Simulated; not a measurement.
Species: No37+. Configuration: [Kr] 4d10 4f14 5s2 5p3.

Method: scalar-relativistic Kohn-Sham, LDA (Slater exchange, VWN5 correlation), spin-polarised, spherical densities, finite nucleus; open shells are filled with parallel spins first (spin-orbit coupling, left out, can overturn this in heavy ions); Fermi nuclear charge, rms radius 5.9 fm (estimated from 0.836 A^(1/3) + 0.57 fm); computed with a radial shooting solver on a logarithmic mesh with Libxc functionals.

Energy parts (eV):
| part | energy |
|---|---|
| total | -975762.68 |
| kinetic | 1209391.93 |
| electron-nucleus | -2443121.36 |
| Hartree | 271647.32 |
| exchange-correlation | -13680.56 |

Orbitals (lengths in bohr, moments of r in powers of bohr):
orbital,occ.,eigenvalue (eV),<1/r>,<r^4>,<r^2>
1s up,1,-151088.9,149.7,1.108e-07,0.0001929
1s down,1,-151087.4,149.7,1.108e-07,0.0001929
2s up,1,-30442.53,35.37,0.00001433,0.002840
2s down,1,-30441.65,35.37,0.00001433,0.002840
2p up,3,-24501.76,27.63,0.00001471,0.002705
2p down,3,-24500.61,27.63,0.00001472,0.002705
3s up,1,-8826.126,12.90,0.0005015,0.01821
3s down,1,-8825.183,12.90,0.0005015,0.01821
3p up,3,-7212.381,10.77,0.0006530,0.02044
3p down,3,-7211.381,10.77,0.0006530,0.02044
3d up,5,-6033.757,9.855,0.0005106,0.01717
3d down,5,-6032.804,9.855,0.0005106,0.01717
4s up,1,-3224.848,5.710,0.009331,0.08108
4s down,1,-3223.369,5.711,0.009317,0.08104
4p up,3,-2693.086,4.882,0.01351,0.09692
4p down,3,-2691.409,4.884,0.01346,0.09679
4d up,5,-2240.122,4.421,0.01592,0.1030
4d down,5,-2238.254,4.425,0.01584,0.1028
4f up,7,-1793.784,4.104,0.01445,0.09334
4f down,7,-1791.955,4.108,0.01432,0.09301
5s up,1,-1561.097,2.870,0.1117,0.2876
5s down,1,-1553.473,2.879,0.1111,0.2867
5p up,3,-1362.401,2.531,0.1607,0.3445
5p down,0,-1354.030,2.535,0.1606,0.3440
5d up,0,-1177.019,2.301,0.2123,0.3929
5d down,0,-1168.606,2.302,0.2130,0.3932
6s up,0,-927.4782,1.743,0.7764,0.7673
6s down,0,-922.3899,1.732,0.7872,0.7729

The highest occupied level is 5p up at -1362.4 eV. For comparison, the ionisation energy in NIST's Atomic Spectra Database is 1350 eV (theoretical). In exact Kohn-Sham theory the highest level is minus the ionisation energy, but local and semilocal functionals leave it too shallow, through self-interaction and a potential that decays too fast; potentials with the right tail come closer. The density falls to 0.001 e/bohr^3 at r = 1.23 bohr. The electron density at the nucleus is 1.629e+07 e/bohr^3 (large components only). Summed over all electrons, <r^2> = 5.038 bohr^2, which gives a Langevin (diamagnetic) susceptibility term of -3.99 x 10^-6 cm^3/mol. The spin density at the nucleus is -232.1 e/bohr^3 (1s -81.5, 2s 24.5, 3s 20.2, 4s -11.4, 5s -183.9).

Timing: the run behind this took 0.24 s on one thread (processor not recorded).
